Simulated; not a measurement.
Ra63+, configuration [Ar] 3d7 (the NIST ground configuration). Method: scalar-relativistic Kohn-Sham, BLYP, spin-polarised, spherical densities, finite nucleus; open shells are filled with parallel spins first (spin-orbit coupling, left out, can overturn this in heavy ions); Fermi nuclear charge, rms radius 5.7211 fm; computed with a radial shooting solver on a logarithmic mesh with Libxc functionals.

Radial electron density D(r) = 4 pi r^2 rho(r):

```
   r/bohr * D(r) (the largest magnitude, 161, reaches the edge; | marks zero)
 0.000973 |     *
 0.001208 |       *
 0.001499 |         *
  0.00186 |            *
 0.002309 |                *
 0.002865 |                    *
 0.003556 |                         *
 0.004413 |                               *
 0.005477 |                                   *
 0.006798 |                                       *
 0.008437 |                                         *
  0.01047 |                                         *
    0.013 |                                       *
  0.01613 |                                     *
  0.02002 |                                    *
  0.02484 |                                       *
  0.03083 |                                              *
  0.03827 |                                                     *
   0.0475 |                                                      *
  0.05848 |                                                *
  0.07258 |                                       *
  0.09007 |                                   *
   0.1118 |                                      *
   0.1387 |                                       *
   0.1722 |                             *
   0.2137 |              *
   0.2652 |    *
   0.3292 |*
   0.4086 *
   0.5071 *
```

D(r) has 3 maxima, at r = 0.00936, 0.0442, 0.128 bohr, and minima at 0.0189, 0.0879 bohr, inside which lie 1.88, 11.08 electrons.

Timing: the run behind this took 0.14 s on one thread (processor not recorded).
